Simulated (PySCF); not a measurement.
Molecule: `O=C(O)c1ccco1`, C₅H₄O₃.

Molfile (atoms numbered from 1):
```
C5H4O3
     RDKit          3D

 12 12  0  0  0  0  0  0  0  0999 V2000
    2.2788    1.1665   -0.6431 O   0  0  0  0  0  0  0  0  0  0  0  0
    1.7210    0.1380   -0.3503 C   0  0  0  0  0  0  0  0  0  0  0  0
    2.3457   -1.0400   -0.2516 O   0  0  0  0  0  0  0  0  0  0  0  0
    0.2869    0.0536   -0.0680 C   0  0  0  0  0  0  0  0  0  0  0  0
   -0.6652    1.0389   -0.0831 C   0  0  0  0  0  0  0  0  0  0  0  0
   -1.8884    0.4064    0.2703 C   0  0  0  0  0  0  0  0  0  0  0  0
   -1.5781   -0.9110    0.4723 C   0  0  0  0  0  0  0  0  0  0  0  0
   -0.2728   -1.1305    0.2693 O   0  0  0  0  0  0  0  0  0  0  0  0
    3.2764   -0.8657   -0.4575 H   0  0  0  0  0  0  0  0  0  0  0  0
   -0.4851    2.0840   -0.3230 H   0  0  0  0  0  0  0  0  0  0  0  0
   -2.8709    0.8630    0.3650 H   0  0  0  0  0  0  0  0  0  0  0  0
   -2.1719   -1.7766    0.7561 H   0  0  0  0  0  0  0  0  0  0  0  0
  1  2  2  0
  2  3  1  0
  2  4  1  0
  4  5  2  0
  5  6  1  0
  6  7  2  0
  7  8  1  0
  8  4  1  0
  3  9  1  0
  5 10  1  0
  6 11  1  0
  7 12  1  0
M  END
```

Geometry PBE0-D3(BJ)/def2-SVP throughout; GIAO in PySCF, gas phase, one conformer, non-relativistic; equivalent atoms averaged; functional PBE0.

Problem. How do the absolute shieldings σ depend on the basis set? (a selection of nuclei; ppm; last column core-seconds on shared hosts with different chips, so compare them loosely)

Solution. 
```csv
basis set,functions,O1,O8,O3,C4,C2,C6,H12,H11,H9,core-s
STO-3G,44,-45.4,160.1,218.1,115.3,125.0,133.5,25.72,26.62,27.05,3.3
pcSseg-0,80,-101.9,16.1,128.8,34.1,19.7,69.2,25.25,26.16,27.88,5.4
6-31G,80,-54.0,46.7,139.5,57.8,46.8,88.3,25.04,26.02,27.46,6.8
6-31G*,120,-20.1,62.6,155.8,57.7,47.4,86.7,24.70,25.65,26.88,11
cc-pVDZ,132,-29.9,54.4,157.7,53.3,44.4,84.8,24.00,24.82,26.43,13
def2-SVP,132,-31.2,54.5,158.5,51.2,41.4,83.0,24.26,24.91,26.25,12
pcSseg-1,156,-64.1,26.2,133.2,36.6,23.5,66.7,23.82,24.58,25.59,12
aug-cc-pVDZ,220,-20.3,53.9,155.2,53.0,39.8,84.3,23.70,24.70,25.82,28
"6-311+G(2d,p)",240,-46.5,30.7,137.0,38.9,27.0,70.8,23.94,24.84,26.13,30
def2-TZVP,272,-49.4,27.9,137.7,37.8,25.5,69.8,23.93,24.79,26.11,41
cc-pVTZ,296,-48.8,31.6,139.9,39.7,27.2,71.1,23.79,24.62,25.70,47
IGLO-III,320,-56.5,23.5,132.1,31.3,20.2,64.1,23.80,24.72,25.75,51
```

Problem. Which nucleus among those listed moves most, in ppm?

Solution. O8 (aromatic ring oxygen): from 16.1 ppm with pcSseg-0 to 160.1 ppm with STO-3G. The smallest spread is 2.02 ppm, at H12. Proton shifts span only some 12 ppm, so a few tenths of a ppm matter as much there as several ppm in carbon.

Problem. Taking the largest basis, IGLO-III (320 functions), as the yardstick, rank the others by their worst heavy-atom deviation.

Solution. def2-TZVP 7.1 ppm (272 functions), pcSseg-1 7.6 ppm (156 functions), cc-pVTZ 8.5 ppm (296 functions), 6-311+G(2d,p) 10.0 ppm (240 functions), 6-31G 26.6 ppm (80 functions), cc-pVDZ 30.9 ppm (132 functions), def2-SVP 31.1 ppm (132 functions), aug-cc-pVDZ 36.2 ppm (220 functions), 6-31G* 39.1 ppm (120 functions), pcSseg-0 45.4 ppm (80 functions), STO-3G 136.7 ppm (44 functions).

A small basis that lands close on one nucleus may do so by chance; judge by the trend and by all nuclei.
